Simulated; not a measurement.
The same group exchange along the group B, Al, Ga, In.

Calculated with an electronic-structure code (gas phase, PBE0-D4/def2-TZVP geometries, no zero-point term in ΔE). CCSD(T)/CBS is the MP2 limit (def2-TZVPP, def2-QZVPP) plus CCSD(T) − MP2 in def2-TZVPP, frozen cores. This one scheme is used for every species. def2 core potentials past Kr. For Ga, I, In outer-core shells are correlated without core-valence functions, which leaves a few kJ/mol of doubt a bond. Scalar relativity is left out up to krypton. One conformer a species, not always the lowest.

Order these by ΔE at CCSD(T)/CBS, lowest first. (An estimate is asked.)
A. `NB(N)N` + `C=CI` → `NBN` + `C=C(N)I`
B. `[NH2][In]([NH2])[NH2]` + `C=CI` → `[NH2][InH][NH2]` + `C=C(N)I`
C. `[NH2][Al]([NH2])[NH2]` + `C=CI` → `[NH2][AlH][NH2]` + `C=C(N)I`
D. `[NH2][Ga]([NH2])[NH2]` + `C=CI` → `[NH2][GaH][NH2]` + `C=C(N)I`

B (+0.53 eV), D (+0.78 eV), A (+1.13 eV), C (+1.30 eV).

Largest T1 diagnostic: 0.015, for `[NH2][InH][NH2]`.

Wall times of runs on species here: PBE0-D4/def2-TZVP vibrational analysis (9 runs), 34 s to 1.9 min each. They ran on 2 to 4 threads of various AMD EPYC, Arm Neoverse and Intel Xeon processors (where recorded). Some shared hosts; development build.
